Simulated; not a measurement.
Coupled-cluster diagnostics for Co(GeMe3)(CO)4 (C₇H₉CoGeO₄).

Geometry of the singlet (r2SCAN-D4/def2-SVP):

```xyz
22

Co    0.977   -1.441    0.059
Ge   -0.401    0.592   -0.025
C     0.538    2.048    0.890
C    -0.716    1.083   -1.895
C    -2.113    0.251    0.865
H    -0.087    2.956    0.858
H     1.497    2.268    0.399
H     0.728    1.793    1.943
H     0.233    1.277   -2.416
H    -1.256    0.285   -2.425
H    -1.327    2.000   -1.929
H    -2.658   -0.566    0.370
H    -1.962   -0.012    1.922
H    -2.732    1.163    0.817
C     1.974   -2.911    0.117
O     2.618   -3.860    0.154
C     0.773   -1.190    1.799
O     0.643   -1.031    2.933
C     2.110   -0.388   -0.800
O     2.853    0.294   -1.359
C    -0.399   -2.091   -0.846
O    -1.292   -2.519   -1.435
```

Correlated methods freeze 25 core orbitals; core or outer-core shells of Co, Ge are correlated, in sets that lack core-valence functions.

(1) Estimate the CCSD(T) correlation energy, the shares of MP2 and (T), T1 and the reference's ⟨S²⟩ for: charge 0, singlet, own geometry in def2-SVP; and the rough time on 2 threads of AMD EPYC 7R13 on a shared host and a share (18 GiB) of an NVIDIA H100 80GB HBM3.

## Answers

(1) 
```tsv
state	basis	correlation (eV)	MP2 share (%)	(T) share (%)	T1	⟨S²⟩ (pure)	wall time	remarks
charge 0, singlet, own geometry	def2-SVP	-71.894	99.8	4.7	0.043	0.00 (0.00)	10 s	restricted SCF unstable
```
Customary marks for T1 are 0.02 (closed shells), 0.045 (open shells) and about 0.05 (3d metals). T1 exceeds 0.02 in 1 of 1 rows and 0.045 in 0; the higher it lies, the less the single-reference result can be trusted.
